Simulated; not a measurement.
Consider the cleavage of the B–Si bond: `B[SiH](Cl)Br` + `CNBN` → `BNBNC` + `Cl[SiH2]Br`.

Isolated molecules relaxed with PBE0-D4/def2-TZVP; ΔE leaves out vibrations. CCSD(T)/CBS is the MP2 limit (def2-TZVPP, def2-QZVPP) plus CCSD(T) − MP2 in def2-TZVPP, frozen cores. For Br outer-core shells are correlated without core-valence functions, which leaves a few kJ/mol of doubt a bond. Scalar relativity is left out up to krypton. One conformer a species, not always the lowest. Close contacts that the SMILES don't draw, and that count in the energies: Br···B 2.50 Å in `B[SiH](Cl)Br`.

`B[SiH](Cl)Br`:

Cartesian coordinates in Å:
```
B -0.273 -1.073 0.334
Si -0.137 0.841 0.004
Cl -1.022 1.748 -1.593
Br 1.851 -0.131 -0.591
H 0.064 -1.498 1.396
H -0.654 -1.781 -0.545
H 0.172 1.893 0.995
```

`CNBN`:

Z-matrix (Å, degrees):
```
C
N 1 1.440
H 1 1.096 2 112.2
H 1 1.096 2 112.2 3 121.6
H 1 1.091 2 109.0 3 -119.2
B 2 1.407 1 125.7 3 119.2
H 2 1.008 1 114.2 3 -60.8
N 6 1.411 2 123.0 1 -180.0
H 6 1.201 2 118.5 1 0.0
H 8 1.005 6 124.6 2 -0.0
H 8 1.002 6 121.8 2 -180.0
```

`BNBNC`:

Cartesian coordinates in Å:
```
B 1.860 -0.210 0.495
N 0.871 0.621 1.038
B -0.578 0.593 0.951
N -1.311 0.059 -0.107
C -0.867 -0.489 -1.368
H 1.566 -1.106 -0.240
H 3.005 -0.025 0.800
H 1.207 1.288 1.718
H -1.202 1.087 1.850
H -2.311 0.067 0.002
H -0.723 -1.573 -1.327
H -1.599 -0.271 -2.150
H 0.082 -0.041 -1.662
```

`Cl[SiH2]Br`:

Z-matrix (Å, degrees):
```
Si
Cl 1 2.041
Br 1 2.206 2 110.4
H 1 1.476 2 108.5 3 -118.6
H 1 1.476 2 108.5 3 118.6
```

| level | ΔE (kJ/mol) |
| --- | --- |
| MP2/def2-SVP | -163.2 |
| MP2/CBS(def2) | -144.1 |

What does CCSD(T)/CBS give? (Estimate.)

The calculation gave: -142.5 kJ/mol. The listed levels differ from it by -20.7, -1.6 kJ/mol.

Largest T1 diagnostic among the species: 0.013.

In def2-TZVPP, CCSD(T) changes the Hartree–Fock value by +26.3 kJ/mol (the triples alone add +3.8 kJ/mol) and MP2 changes it by +24.7 kJ/mol. At CCSD(T), def2-SVP lies −19.2 kJ/mol from the extrapolated value and def2-TZVPP −0.8 kJ/mol. From BLYP to BHLYP (50 % exact exchange), in def2-TZVPP and without D4, ΔE moves by −17.0 kJ/mol.

CCSD(T)/CBS has its own doubt, a few kJ/mol and more with outer-core shells, so smaller differences from it don't rank the levels.

Wall times of runs on species here (5 to 13 atoms): PBE0-D4/def2-TZVPP single point (4 runs), 1.5 to 3.7 s each; CCSD(T)/def2-SVP single point (4 runs), 1.1 to 4.6 s each; MP2/def2-QZVPP single point (4 runs), 11 to 29 s each; PBE0-D4/def2-TZVP relaxation (4 runs), 13 to 40 s each; CCSD(T)/def2-TZVPP single point (4 runs), 11 s to 2.1 min each; PBE0-D4/def2-TZVP vibrational analysis (4 runs), 38 s to 2.6 min each. They ran on 2 to 4 threads of various Arm Neoverse and Intel Xeon processors (where recorded). Some hosts were shared, and the program was a development build.
